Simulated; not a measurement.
Stepwise reaction of `C[O][SnH]([NH2])[O]C` with hydrogen, as a gas-phase model of exchange steps in deposition or etching. ΔE in kJ/mol.

Isolated molecules relaxed with PBE0-D4/def2-TZVP; ΔE leaves out vibrations. CCSD(T)/CBS adds triple-zeta CCSD(T) − MP2 to the extrapolated MP2 energy (def2 sets, frozen cores). This one scheme is used for every species. DFT in def2-TZVPP. B3LYP here is the variant with VWN-RPA as its local correlation; programs differ in this. def2 core potentials past Kr. For Sn outer-core shells are correlated without core-valence functions, which leaves a few kJ/mol of doubt a bond. One conformer a species, not always the lowest.

| step | reaction | PBE-D4 | B3LYP-D4 | ωB97M-V | CCSD(T)/CBS |
| --- | --- | --- | --- | --- | --- |
| 2 | `C[O][SnH2][NH2]` + H₂ → `[NH2][SnH3]` + CH₃OH | 7.0 | 8.7 | 4.7 | 14.0 |

Give the row of step 1, `C[O][SnH]([NH2])[O]C` + H₂ → `C[O][SnH2][NH2]` + CH₃OH. (Best estimate.)

The program gave:
```
step                                                 reaction  PBE-D4  B3LYP-D4  ωB97M-V  CCSD(T)/CBS
   1  `C[O][SnH]([NH2])[O]C` + H₂ → `C[O][SnH2][NH2]` + CH₃OH     7.1       9.2      5.0         14.2
```

By hand: ΔE of the 2 steps together at CCSD(T)/CBS.

(14.2) + (14.0) = 28.2 kJ/mol, or 14.1 kJ/mol a step.

In ΔE the steps differ by no more than 0.2 kJ/mol. All are uphill at CCSD(T)/CBS. PBE-D4 differs from CCSD(T)/CBS by -7.1 to -7.0 kJ/mol a step. Isolated molecules leave out the surface, adducts and barriers. Largest T1 diagnostic: 0.013.

Wall-clock times of runs on species here (2 to 15 atoms): PBE-D4/def2-TZVPP single point (5 runs), 0.1 to 8.5 s each on 2 to 4 threads, plus one NVIDIA H100 GPU for one of the runs; PBE0-D4/def2-TZVP vibrational analysis (4 runs), 0.15 s to 2.2 min each on 2 to 4 threads. They ran on AMD EPYC 7R13 or Arm Neoverse V2 (where recorded). Some hosts and some GPUs were shared with other jobs. The program was a development build.
